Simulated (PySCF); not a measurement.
Series formyl-X, proton added: substituent effects on one reactive site. Gas-phase values, no solvent. One relaxed conformer stands for each flexible species; it need not be the lowest. The site is fixed along the series; a substituent can offer a better one. Strings in code marks are SMILES.

The four lowest singlet excitations (Tamm–Dancoff). Calculation: PBE-D3(BJ)/def2-TZVP // TPSSh-D3(BJ)/def2-TZVP (PySCF 2.14.0). Excitations are Tamm–Dancoff values on a coarser integration grid. The basis has no diffuse functions, so Rydberg states are missing or too high.

```csv
state,energy (eV),wavelength (nm),oscillator strength
S1,3.27,380,0.008
S2,4.97,249,0.000
S3,6.76,184,0.006
S4,7.00,177,0.181
```

Task: Which member gives these states?
(A) `[H]/[O+]=C\B(O)O`
(B) `[H]/[O+]=C/N`
(C) `[H]/[O+]=[CH]\[GeH3]`
(D) `[H]/[O+]=C\[N+]#[C-]`

Result: D, `[H]/[O+]=C\[N+]#[C-]`
